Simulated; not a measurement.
`C#C[SiH](F)F` + CH₃OH → `C#C[SiH](F)OC` + H–F at 600 K and 1 bar (ligand exchange at the Si–F bond).

Computed with an electronic-structure code on PBE0-D4/def2-TZVP structures; ΔE is electronic, products minus reactants. CCSD(T)/CBS adds triple-zeta CCSD(T) − MP2 to the extrapolated MP2 energy (def2 sets, frozen cores). This one scheme is used for every species. Each species was taken in one conformer, which may not be the lowest.

| species | CCSD(T)/CBS energy (Eh) | H − E (kJ/mol) | S (J/(mol·K)) |
| --- | --- | --- | --- |
| `C#C[SiH](F)F` | -566.05448 | 139.3 | 390.9 |
| CH₃OH | -115.61712 | 163.6 | 277.3 |
| `C#C[SiH](F)OC` | -581.26380 | 261.6 | 467.1 |
| H–F | -100.39570 | 42.3 | 194.0 |

H − E and S are ideal-gas, rigid-rotor, harmonic terms from PBE0-D4/def2-TZVP, for one conformer and one mirror image of each species. 1 Eh = 2625.50 kJ/mol, R = 8.31446 J/(mol·K).

Task: By hand: ΔE, ΔH, ΔS and ΔG.

Result: ΔE = (-581.26380) + (-100.39570) − (-566.05448) − (-115.61712) = 0.01210 Eh = 31.8 kJ/mol. Δ(H − E) = 261.6 + 42.3 − 139.3 − 163.6 = 1.0, so ΔH = 32.8 kJ/mol. ΔS = 467.1 + 194.0 − 390.9 − 277.3 = -7.1 J/(mol·K). ΔG = 32.8 − 600 × (-7.1)/1000 = 37.1 kJ/mol.

Task: By hand: the equilibrium constant, and the temperature at which ΔG would vanish if ΔH and ΔS stayed fixed.

Result: log₁₀ K = −ΔG/(RT ln 10) = -3.2. ΔH and −TΔS have one sign here, so there is no such temperature.

The number of gas molecules stays the same, so ΔS is small and ΔH decides. A doubt of 5 kJ/mol in ΔE shifts log₁₀ K by 0.4 here. Other conformers and mirror images would add mixing entropy, several J/(mol·K) or more a flexible species. These are equilibria of isolated gas molecules and say nothing of rates. Largest T1 diagnostic: 0.013 (customary marks: 0.02 for closed shells, 0.045 for open ones).

ΔS is within the doubt of such terms, so its sign, and with it that verdict, could turn.

Wall times of runs on species here (2 to 11 atoms): PBE0-D4/def2-TZVP relaxation (4 runs), 0.76 to 39 s each; PBE0-D4/def2-TZVP vibrational analysis (4 runs), 1.2 s to 3.2 min each. They ran on 2 to 4 threads of Arm Neoverse V1 (where recorded). Some hosts were shared, so the times are rough. The program was a development build.
